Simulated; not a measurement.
Question: These are the eigenvalues of the occupied orbitals of an atom or ion with whole-number occupations (hartree). Method: Dirac Kohn-Sham, PBE, spin-unpolarised, spherical densities, point nucleus; computed with a radial shooting solver on a logarithmic mesh with Libxc functionals.

| orbital | eigenvalue |
|---|---|
| 1s1/2 | -4372.349 |
| 2s1/2 | -821.0804 |
| 2p1/2 | -791.8075 |
| 2p3/2 | -643.2630 |
| 3s1/2 | -209.0932 |
| 3p1/2 | -195.8413 |
| 3p3/2 | -161.5142 |
| 3d3/2 | -140.7244 |
| 3d5/2 | -133.8072 |
| 4s1/2 | -54.72011 |
| 4p1/2 | -48.74027 |
| 4p3/2 | -39.74087 |
| 4d3/2 | -30.27692 |
| 4d5/2 | -28.62853 |
| 4f5/2 | -16.18720 |
| 4f7/2 | -15.75354 |
| 5s1/2 | -13.34921 |
| 5p1/2 | -11.01131 |
| 5p3/2 | -8.84971 |
| 5d3/2 | -5.43329 |
| 5d5/2 | -5.11022 |
| 6s1/2 | -3.17659 |
| 6p1/2 | -2.47314 |
| 6p3/2 | -2.08264 |
| 5f5/2 | -1.53086 |

Which element is it, and in what charge state? The configuration may be excited. Open shells, if any, fill j = l - 1/2 first.

Answer: Z = 93, neptunium, charge +4: Np4+ in [Rn] 5f3. The list shows which subshells hold electrons but not how many an open one holds; the 1s level, -4372.3 hartree, gives Z - s = 93.5 by -(Z - s)^2/2, which with screening and relativity narrows Z to a few neighbours, and the depths of the outer levels then fix element, charge and occupations together.

Run time: the run behind this took 0.28 s of wall time on one thread (processor not recorded).
